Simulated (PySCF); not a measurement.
# Rn²⁺: excitation energy

Rn²⁺ [Xe] 4f14 5d10 6s2 6p4 (3P) → Rn²⁺ [Xe] 4f14 5d10 6s1 6p5 (3P), as a difference of total energies. All numbers are calculated (PySCF 2.14, the spin-free X2C one-electron Hamiltonian (Gaussian nucleus), in aug-cc-pVTZ-DK3). Correlated levels: valence: [Xe] 4f14 5d10 frozen. The calculations carry no spin-orbit coupling.

```
           method  excitation energy (eV)
              UHF                  16.568
    MP2 (valence)                  15.584
SCS-MP2 (valence)                  15.435
   CCSD (valence)                  14.044
CCSD(T) (valence)                  13.413
```

Task: How much does correlation contribute at CCSD(T) (valence)?

Result: 13.413 − (16.568) = -3.155 eV, measured against UHF.

Spin-orbit coupling is strong in these open shells (close to jj coupling). The scalar numbers leave it out and a first-order estimate fails, so it can dominate the gap to the real levels.

The coupled-cluster amplitudes are large for the upper state (T1 above 0.03 or a double amplitude above 0.15), so a single reference is strained.
